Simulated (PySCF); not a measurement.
PySCF input for C₄H₇BFN, SMILES CCC1=NCB1F, PBE-D3(BJ)/def2-SVP. Coordinates come from a PBE-D3(BJ)/def2-SVP optimisation. The structure was generated by enumeration, and PubChem lists no compound with its InChIKey, so it may never have been made. Other conformers were not sampled.

```python
import numpy as np
from pyscf import gto, scf, dft, df
from pyscf.hessian import thermo

mol = gto.M(
    atom='''
    C    -2.58896190   -0.50082968    0.01137268
    C    -1.46671110   -0.03302880    0.95142789
    C    -0.12025841   -0.15579403    0.32476534
    N     0.88775389   -0.85217127    0.79993285
    C     1.87797395   -0.72080801   -0.34776351
    B     0.89383120    0.47231873   -0.68212410
    F     1.11974874    1.74108731   -1.02873385
    H    -3.58080336   -0.36386009    0.48518845
    H    -2.47806510   -1.57446374   -0.24173434
    H    -2.58243966    0.07149643   -0.93840014
    H    -1.47293579   -0.61102764    1.89946932
    H    -1.63001824    1.03625820    1.21143298
    H     2.91878234   -0.52489777   -0.01748888
    H     1.85205275   -1.63692289   -0.96758670
    ''',
    basis='def2-SVP',
    charge=0,
    spin=0,
    max_memory=1600,
    verbose=3,
)
mf = dft.RKS(mol, xc='pbe').density_fit(auxbasis='def2-universal-jkfit')
mf.disp = 'd3bj'
mf.grids.level = 3
mf.conv_tol = 1e-11
mf.max_cycle = 100
mf.kernel()

# [left out here: the lines that compute and print the analytic Hessian (its translational invariance restored by hand, since the grid's response is missing), thermochemistry and intensities]
```

Program output:

```
converged SCF energy = -335.445960612223

WARN: DFTD3 does not support analytical Hessian, using finite difference


WARN: Mole.unit (angstrom) is changed to Bohr

Mode                                 0                   1                   2
Irrep
Freq [cm^-1]                       41.9571            143.3884            163.6643
Reduced mass [au]                   2.7357              4.3649              3.7621
Force const [Dyne/A]                0.0028              0.0529              0.0594
Char temp [K]                      60.3669            206.3040            235.4765
Normal mode                   x     y     z       x     y     z       x     y     z
       0   C                -0.00  0.14 -0.06   -0.11  0.02  0.06   -0.06  0.01  0.06
       1   C                 0.02 -0.08  0.02    0.00 -0.02 -0.06    0.01  0.01 -0.03
       2   C                 0.02 -0.05  0.02   -0.02 -0.06 -0.10    0.01 -0.02 -0.04
       3   N                 0.05 -0.00  0.03    0.04  0.10  0.00   -0.06 -0.13 -0.05
       4   C                 0.04  0.03  0.04    0.06  0.01  0.01    0.06  0.05  0.08
       5   B                -0.01 -0.03  0.00    0.01 -0.06 -0.06    0.06  0.05  0.04
       6   F                -0.08 -0.03 -0.04    0.02 -0.02  0.08   -0.00  0.03 -0.06
       7   H                 0.00  0.12 -0.04   -0.05  0.11  0.15   -0.03  0.09  0.12
       8   H                -0.07  0.17 -0.23   -0.22 -0.00  0.10   -0.13 -0.02  0.13
       9   H                 0.04  0.29  0.04   -0.16 -0.02  0.03   -0.10 -0.05  0.03
      10   H                -0.02 -0.21 -0.06    0.04  0.02 -0.03    0.04  0.03 -0.01
      11   H                 0.08 -0.11  0.19    0.07 -0.00 -0.08    0.05  0.02 -0.05
      12   H                 0.03  0.09  0.04    0.04  0.09  0.01    0.01  0.08  0.24
      13   H                 0.10  0.02  0.05    0.09 -0.05  0.10    0.22  0.12 -0.02
Mode                                 3                   4                   5
Irrep
[...]
      11   H                -0.03 -0.00  0.04   -0.58 -0.09 -0.19   -0.11 -0.02 -0.05
      12   H                -0.20 -0.35  0.57    0.01 -0.05 -0.00   -0.04  0.01  0.06
      13   H                 0.06 -0.16  0.25    0.04 -0.04  0.05   -0.08  0.01  0.02
Mode                                21                  22                  23
Irrep
Freq [cm^-1]                     1289.7404           1342.3831           1380.9548
Reduced mass [au]                   2.0846              1.2496              1.2545
Force const [Dyne/A]                2.0430              1.3268              1.4096
Char temp [K]                    1855.6493           1931.3904           1986.8864
Normal mode                   x     y     z       x     y     z       x     y     z
       0   C                -0.05  0.01  0.03    0.10  0.04  0.07   -0.00 -0.00 -0.01
       1   C                 0.16  0.02 -0.01   -0.02 -0.01 -0.01   -0.02 -0.02 -0.01
       2   C                -0.03 -0.04  0.06    0.00 -0.00  0.01    0.05  0.03 -0.05
       3   N                -0.03  0.03 -0.03   -0.00  0.00 -0.01    0.01 -0.02  0.01
       4   C                 0.01  0.01 -0.00    0.00 -0.00 -0.00    0.04 -0.01 -0.02
       5   B                 0.02 -0.08  0.02    0.00 -0.02  0.01   -0.03 -0.07  0.03
       6   F                 0.00  0.04 -0.01    0.00  0.01 -0.00    0.01  0.03 -0.01
       7   H                -0.12 -0.05 -0.10   -0.19 -0.18 -0.44    0.02 -0.00  0.04
       8   H                 0.09  0.06 -0.11   -0.42  0.05 -0.24    0.01 -0.02  0.06
       9   H                 0.11 -0.10 -0.04   -0.44 -0.25 -0.12    0.02  0.05  0.03
      10   H                -0.32 -0.13 -0.12    0.08 -0.00 -0.01   -0.10  0.24  0.15
      11   H                -0.44 -0.06 -0.10    0.03  0.00 -0.03    0.02 -0.07  0.25
      12   H                -0.02  0.06  0.04   -0.02  0.04  0.04   -0.18  0.37  0.37
      13   H                -0.11  0.02 -0.01   -0.06  0.01 -0.01   -0.55  0.01  0.00
Mode                                24                  25                  26
Irrep
Freq [cm^-1]                     1393.2836           1418.5562           1421.8213
Reduced mass [au]                   1.1192              1.1186              2.2347
Force const [Dyne/A]                1.2801              1.3262              2.6617
Char temp [K]                    2004.6248           2040.9865           2045.6844
Normal mode                   x     y     z       x     y     z       x     y     z
       0   C                -0.00  0.01  0.01   -0.01  0.04 -0.01    0.01  0.01 -0.02
       1   C                 0.03 -0.02 -0.07   -0.01  0.02 -0.00    0.00 -0.00  0.00
       2   C                -0.01 -0.02  0.02    0.00 -0.02  0.02    0.00  0.06 -0.06
       3   N                -0.02  0.01 -0.01   -0.01  0.01 -0.01    0.03 -0.03  0.02
       4   C                -0.02  0.00  0.01    0.02 -0.02 -0.00   -0.05  0.06  0.00
       5   B                 0.01  0.02 -0.00    0.01  0.06 -0.02   -0.03 -0.16  0.06
       6   F                -0.00 -0.01  0.00   -0.00 -0.02  0.01    0.01  0.06 -0.01
       7   H                 0.02 -0.02  0.06    0.06 -0.56  0.29   -0.03 -0.28 -0.01
       8   H                -0.01  0.05 -0.17   -0.44 -0.01 -0.06   -0.24 -0.07  0.21
       9   H                 0.05 -0.16 -0.10    0.48 -0.14 -0.10    0.12  0.15  0.08
      10   H                -0.07  0.52  0.28    0.02 -0.07 -0.06   -0.14  0.02  0.01
      11   H                -0.08 -0.18  0.56    0.04  0.04 -0.02    0.05  0.00  0.02
      12   H                 0.07 -0.14 -0.15   -0.02  0.10  0.04    0.04 -0.27 -0.10
      13   H                 0.22  0.00 -0.01   -0.10 -0.00 -0.02    0.25  0.01  0.05
Mode                                27                  28                  29
Irrep
Freq [cm^-1]                     1430.8442           1584.9206           2965.5164
Reduced mass [au]                   1.2429              9.3418              1.0612
Force const [Dyne/A]                1.4992             13.8259              5.4987
Char temp [K]                    2058.6662           2280.3479           4266.7179
Normal mode                   x     y     z       x     y     z       x     y     z
       0   C                -0.02  0.01  0.03    0.00 -0.00  0.00    0.00 -0.00 -0.01
       1   C                -0.04  0.00  0.04    0.06 -0.01 -0.02   -0.01  0.04  0.05
       2   C                 0.00  0.04 -0.05   -0.21  0.08 -0.02    0.00  0.00 -0.00
       3   N                 0.03 -0.03  0.02    0.11 -0.08  0.05    0.00 -0.00  0.00
       4   C                -0.01  0.02 -0.00    0.02 -0.00 -0.01   -0.00 -0.00 -0.00
       5   B                -0.02 -0.07  0.02    0.03  0.05 -0.04    0.00  0.00 -0.00
       6   F                 0.00  0.02 -0.01   -0.00 -0.01  0.01   -0.00 -0.00  0.00
       7   H                 0.14  0.19  0.27   -0.02 -0.02 -0.04   -0.00 -0.00  0.00
       8   H                 0.17  0.15 -0.53   -0.03 -0.01  0.01   -0.01  0.07  0.02
       9   H                 0.12 -0.46 -0.26   -0.01  0.01  0.01    0.00 -0.03  0.04
      10   H                 0.02 -0.09 -0.02   -0.07  0.03  0.00    0.00  0.29 -0.45
      11   H                 0.11  0.06 -0.11    0.03 -0.02  0.02    0.12 -0.77 -0.17
      12   H                -0.01 -0.06  0.02   -0.01  0.05  0.07    0.00  0.00  0.00
      13   H                 0.01  0.00  0.03   -0.09 -0.03  0.03    0.00  0.00  0.00
Mode                                30                  31                  32
Irrep
Freq [cm^-1]                     2976.9807           3009.2877           3025.7444
Reduced mass [au]                   1.0362              1.0608              1.1036
Force const [Dyne/A]                5.4108              5.6599              5.9527
Char temp [K]                    4283.2124           4329.6950           4353.3725
Normal mode                   x     y     z       x     y     z       x     y     z
       0   C                -0.03 -0.01 -0.03   -0.00 -0.00 -0.00    0.00  0.02 -0.01
       1   C                 0.00 -0.00 -0.00   -0.00  0.00 -0.00    0.01 -0.07  0.04
       2   C                 0.00 -0.00 -0.00   -0.00  0.00  0.00    0.00 -0.00  0.00
       3   N                -0.00 -0.00  0.00    0.00 -0.00  0.00   -0.00  0.00 -0.00
       4   C                -0.00  0.00  0.00    0.06 -0.03 -0.00    0.00 -0.00 -0.00
       5   B                -0.00  0.00 -0.00   -0.00  0.00 -0.00    0.00  0.00 -0.00
       6   F                -0.00 -0.00  0.00   -0.00 -0.00 -0.00   -0.00 -0.00 -0.00
       7   H                 0.47 -0.07 -0.24    0.00 -0.00 -0.00   -0.02  0.01  0.01
       8   H                -0.07  0.56  0.12   -0.00  0.01  0.00    0.02 -0.14 -0.03
       9   H                -0.01 -0.31  0.50   -0.00 -0.00  0.00   -0.01 -0.08  0.13
      10   H                -0.00 -0.02  0.03   -0.00 -0.01  0.02    0.01  0.40 -0.66
      11   H                -0.01  0.06  0.01    0.00 -0.01 -0.00   -0.08  0.49  0.12
      12   H                 0.01  0.00  0.00   -0.74 -0.15 -0.25   -0.02 -0.00 -0.01
      13   H                -0.00 -0.00 -0.00    0.04  0.45  0.31    0.00  0.01  0.01
Mode                                33                  34                  35
Irrep
Freq [cm^-1]                     3067.3387           3073.5863           3075.8598
Reduced mass [au]                   1.1040              1.1038              1.1076
Force const [Dyne/A]                6.1201              6.1440              6.1742
Char temp [K]                    4413.2175           4422.2064           4425.4774
Normal mode                   x     y     z       x     y     z       x     y     z
       0   C                -0.00  0.08 -0.04    0.06 -0.03 -0.06   -0.01  0.00  0.00
       1   C                -0.00  0.02 -0.01    0.00 -0.00 -0.00   -0.00  0.00  0.00
       2   C                -0.00  0.00 -0.00   -0.00 -0.00  0.00    0.00 -0.00  0.00
       3   N                 0.00 -0.00  0.00   -0.00  0.00 -0.00   -0.00 -0.00 -0.00
       4   C                -0.00 -0.00 -0.00    0.00  0.01  0.00    0.04  0.06  0.05
       5   B                -0.00  0.00 -0.00   -0.00 -0.00  0.00    0.00 -0.00  0.00
       6   F                 0.00 -0.00  0.00    0.00  0.00 -0.00    0.00 -0.00  0.00
       7   H                -0.05  0.02  0.02   -0.71  0.10  0.34    0.06 -0.01 -0.03
       8   H                 0.07 -0.61 -0.15   -0.03  0.39  0.08    0.00 -0.04 -0.01
       9   H                -0.01 -0.34  0.57    0.01 -0.17  0.26   -0.00  0.01 -0.02
      10   H                 0.00 -0.09  0.14    0.00 -0.02  0.03   -0.00  0.00 -0.00
      11   H                 0.02 -0.12 -0.03   -0.01  0.04  0.01    0.00 -0.01 -0.00
      12   H                 0.01  0.00  0.00   -0.04 -0.01 -0.01   -0.49 -0.08 -0.16
      13   H                 0.00  0.01  0.00   -0.00 -0.06 -0.04   -0.02 -0.65 -0.43
temperature 298.1500 [K]
pressure 101325.00 [Pa]
Rotational constants [GHz] 4.24449 1.81460 1.42850
Symmetry number 1
Zero-point energy (ZPE) 0.10711 [Eh]   281228.039 [J/mol]
                           tot       elec      trans        rot        vib
Entropy [J/mol/K]       361.540      0.000    166.044    116.193     79.303
Cv [J/mol/K]            110.615      0.000     12.472     12.472     85.672
Cp [J/mol/K]            118.930      0.000     20.786     12.472     85.672
Internal energy [J/mol]                      3718.434   3718.434 293773.353
Internal energy [Eh]   -335.33124  -335.44596
Enthalpy [J/mol]                             6197.391   3718.434 293773.353
Enthalpy [Eh]          -335.33029
Gibbs free energy [J/mol]                  -43308.649 -30924.411 270129.138
Gibbs free energy [Eh] -335.37135
mode   freq/cm-1   IR/(km/mol)
   1       41.96         0.198
   2      143.39         5.326
   3      163.66        11.537
   4      177.33         0.285
   5      256.20         0.714
   6      382.15         0.558
   7      424.44         9.749
   8      576.21         1.095
   9      615.94         8.768
  10      670.56         7.674
  11      776.30         3.294
  12      822.33        11.839
  13      837.15        49.850
  14      942.40        16.484
  15      998.45        15.461
  16     1028.50         5.045
  17     1039.99         2.738
  18     1083.71         7.961
  19     1132.05        13.735
  20     1199.63        13.484
  21     1248.49        37.999
  22     1289.74        32.098
  23     1342.38         2.452
  24     1380.95        26.491
  25     1393.28         3.570
  26     1418.56         7.083
  27     1421.82       182.816
  28     1430.84        21.280
  29     1584.92        47.334
  30     2965.52        11.002
  31     2976.98        22.055
  32     3009.29        20.605
  33     3025.74         5.301
  34     3067.34        17.436
  35     3073.59        14.783
  36     3075.86         6.909
max |gradient| / (hartree/bohr): 0.00019058122405591065
APT charges: [ 6.190e-02  9.700e-03  1.412e-01 -4.956e-01 -2.600e-02  8.747e-01
 -5.210e-01 -1.150e-02 -6.400e-03 -2.000e-04 -2.300e-02 -1.380e-02
 -2.600e-03  1.290e-02]
```

The calculation finished and met its thresholds.
